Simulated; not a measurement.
Spin states of hydrogen iodide, started from a rough parent molecule geometry. Each multiplicity (1, 3) was relaxed separately from this start (or a copy with other small noise):

```xyz
2

I      0.7589     0.0054    -0.0236
H     -0.7589    -0.0054     0.0236
```

Charge 0. Energies are electronic, without zero-point terms. Runs at multiplicity 5 are not shown (unconverged, doubtful or too high), so this orders the listed states alone. The multiplicity alone is fixed; the spatial state is the one that the search reached.

Results with r2SCANh/def2-TZVP with def2 ECPs (unrestricted):

```
state    ΔE (kcal/mol)  <S²>  point group                                                  bonding  Hessian
-------  -------------  ----  -----------  -------------------------------------------------------  -------
singlet            0.0  0.00          C∞v                                               same bonds  minimum
triplet           76.8  2.01          C∞v  complex of I + H (closest contact I···H 2.8 Å), [H].[I]  minimum
```

- singlet: Distances (Å): I1–H2 1.607.
- triplet: Shortest distance (Å): I1···H2 2.78.

Spin–orbit coupling is left out, which matters for heavy atoms.
triplet: Which piece holds the spin is not read from the run.
